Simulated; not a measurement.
An input meant for Co(NO)(CO)3 (CoC₃NO₄) (charge 0, triplet; atoms displaced at random, 0.15 Å in each coordinate).

```yaml
crystal:
  periodic: [false, false, false]
  atoms:
    - {symbol: Co, position_ang: [-0.171009, 0.048604, 0.014108]}
    - {symbol: N, position_ang: [0.002383, -0.055923, 0.961645]}
    - {symbol: O, position_ang: [-0.278391, -0.001719, 2.093483]}
    - {symbol: C, position_ang: [0.870456, -0.064053, -0.280170]}
    - {symbol: O, position_ang: [1.826466, 0.070564, -0.843902]}
    - {symbol: C, position_ang: [-0.645967, 1.067887, -0.345603]}
    - {symbol: O, position_ang: [-0.825100, 1.612381, -0.647843]}
    - {symbol: C, position_ang: [-0.561200, -0.818874, -0.470119]}
    - {symbol: O, position_ang: [-0.872797, -1.577553, -0.639752]}
basis:
  gaussian: {orbitals: pcseg-2, final_grid: {core_spheres: 20, valence_spheres: 16, degree: 47}}
magnetization: {spin_polarized: true, initial_magnetization: 2}
hamiltonian: {xc: {name: revPBE}, dispersion: d3bj}
scf: {omitted_lower_state_checks: [starts]}
```

```sh
$ dft run in.yaml --threads 4 --pin off --events-out ev --progress --plain --max-ram 8704MiB
```

Output, abridged:

```
Functional definition: revPBE
1671 factors; their error is unknown
mean field evaluation 1: about -50196.3965 eV, gradient 1.5e2 eV
mean field evaluation 2: about -49468.7617 eV, gradient 5.3e2 eV
mean field evaluation 4: about -50225.9639 eV, gradient 8.9e1 eV
mean field evaluation 8: about -50249.7617 eV, gradient 3.5e0 eV
mean field evaluation 16: about -50249.7204 eV, gradient 2.9e-2 eV
mean field -50249.72042642 eV, -1846.6431651873 hartree, gradient 1.8e-5 eV, S^2 2.003074; 0 other end points of the search recorded, 0 dependent functions left out
reference -50249.72049342 eV, -1846.6431676494 hartree; 43, 41 occupied and 253, 255 virtual orbitals, 1671 factors
Total energy: -50250.37982081 eV, -1846.6673974839 hartree
Checks for a lower state left out: starts
```

In this input the geometry is squeezed to about two thirds of its size. The run converged. The result belongs to that input, not to the species as meant.

Timing: the calculation behind this (9 atoms in its input) needed 11 s of wall time on 4 threads of Intel Xeon 6975P-C. The host was shared with other jobs. The program was a development build.
